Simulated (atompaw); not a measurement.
## Building the PAW (atompaw) potential for barium (Ba) (PBE, scalar-relativistic).

atompaw 4.2.0.5 input, output lines left out:

```
Ba 56
GGA-PBE scalarrelativistic loggrid 2001 logderivrange -3 5 201
6 6 5 0 0 0
6 0 1
6 1 0
5 2 0
0 0 0
c
c
c
c
c
v
c
c
c
c
v
c
c
v
2
3.00 2.70 2.80 1.75
y
2
n
y
0.1
n
y
-0.2
n
custom rrkj vanderbiltortho besselshape
3 1 vpsmatchnc
3.00
3.00
3.00
3.00
3.00
3.00
```

All-electron outer shells of the reference configuration (PBE, scalar-relativistic, ld1.x):

| shell | level (eV) | outermost node (bohr) | outermost maximum (bohr) |
| --- | --- | --- | --- |
| 5p | -24.36 | 0.86 | 1.67 |
| 6s | -7.58 | 1.95 | 3.86 |
| 5d | -7.07 | 1.00 | 2.40 |
| 6p | -4.99 | 2.32 | 4.83 |

Q: Does this generation succeed?

A: No. atompaw 4.2.0.5 stopped with "atompaw: The overlap operator has at least one negative eigenvalue!": the overlap operator built from these waves and projectors is not positive definite.

The atompaw run behind this lasted 1.9 s of wall time on one thread (processor not recorded).
